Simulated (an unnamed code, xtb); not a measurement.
**C4H7BN2: which of two isomers lies lower**

We compare a, `Bc1ncc(C)[nH]1`, a singlet, with b, `Bn1ccnc1C`, a singlet. Both are isolated molecules in the gas phase, relaxed with PBE0-D3(BJ)/def2-SVP; the shapes shown needn't be the lowest conformers.

a (Å):

```xyz
14

C    -2.5445    0.6832    0.2449
C    -0.9937    1.6945    1.3448
C    -0.4379    1.4041    0.0964
C     0.9077    1.6775   -0.4682
B    -3.8498    0.0321   -0.1776
N    -2.2592    1.2564    1.4212
N    -1.4286    0.7726   -0.5692
H    -3.9435   -0.4440   -1.2885
H    -4.7787   -0.0079    0.5872
H    -0.4986    2.2064    2.1711
H     1.4311    0.7474   -0.7438
H     1.5253    2.2036    0.2712
H     0.8511    2.3086   -1.3701
H    -1.3774    0.4154   -1.5153
```

b (Å):

```xyz
14

C    -2.3706    2.1316    0.7966
C    -1.6476    3.1304    0.2284
C    -0.6891    1.3176   -0.4095
C     0.2345    0.3479   -1.0532
B    -2.1825   -0.3768    0.7505
N    -1.7684    0.9355    0.3979
N    -0.6060    2.6090   -0.5181
H    -3.1459   -0.4973    1.4631
H    -1.5635   -1.3185    0.3301
H    -3.2462    2.1330    1.4402
H    -1.8066    4.2049    0.3058
H     0.7553   -0.2779   -0.3127
H    -0.2936   -0.3263   -1.7444
H     0.9795    0.9201   -1.6185
```

**Question.** Estimate which is lower in electronic energy at CCSD(T)/def2-SVP + ΔMP2/def2-TZVPP, and by roughly how much.

**Answer.** The CCSD(T)/def2-SVP + ΔMP2/def2-TZVPP calculation puts structure b lower, by 0.781 eV.

The same difference at several levels:

```tsv
level	geometry	E(b) − E(a) (eV)	departure from the last row (eV)	job, with rough time for the two
GFN2-xTB	GFN2-xTB	−0.904	−0.123	optimisation
HF/STO-3G	GFN2-xTB	−1.076	−0.295	single point, 0.52 s
r2SCAN-D4/def2-SVP	GFN2-xTB	−0.617	+0.164	single point, 3.7 s
PBE0-D3(BJ)/def2-SVP	PBE0-D3(BJ)/def2-SVP	−0.645	+0.136	optimisation, 42 s
HF/def2-SVP	PBE0-D3(BJ)/def2-SVP	−0.885	−0.104	part of the CCSD(T) run
MP2/def2-SVP	PBE0-D3(BJ)/def2-SVP	−0.706	+0.075	part of the CCSD(T) run
CCSD(T)/def2-SVP	PBE0-D3(BJ)/def2-SVP	−0.806	−0.025	single point
CCSD(T)/def2-SVP + ΔMP2/def2-TZVPP	PBE0-D3(BJ)/def2-SVP	−0.781		single point, 56 s
```

As drawn, b has 1 B–N, 1 C–H in place of 1 C–B, 1 N–H.

The levels shown agree on the order. The largest departure from CCSD(T)/def2-SVP + ΔMP2/def2-TZVPP is that of HF/STO-3G, 0.295 eV. The last row adds to CCSD(T) the change of the MP2 difference between the two basis sets, here +0.025 eV.

With thermal terms from frequencies at re-optimised GFN2-xTB minima (ideal gas, soft modes damped towards free rotors, one conformer each, 298.15 K, 1 atm): the zero-point term adds +0.016 eV; ΔH is −0.775 and ΔG −0.746 eV.

The correlated steps freeze 7 core orbitals. Programs: unnamed code, xtb 6.7.1; the last row on 2 threads of Intel(R) Xeon(R) 6975P-C (Granite Rapids) on a shared host.

Wall-clock times with 14 atoms in the input: unnamed code (10 runs), 0.22 to 27 s each. They ran on 2 threads of Intel Xeon 6975P-C (Granite Rapids). Each time covers all that its run computed. The machines were shared, so the times are rough. The unnamed code was a development build.
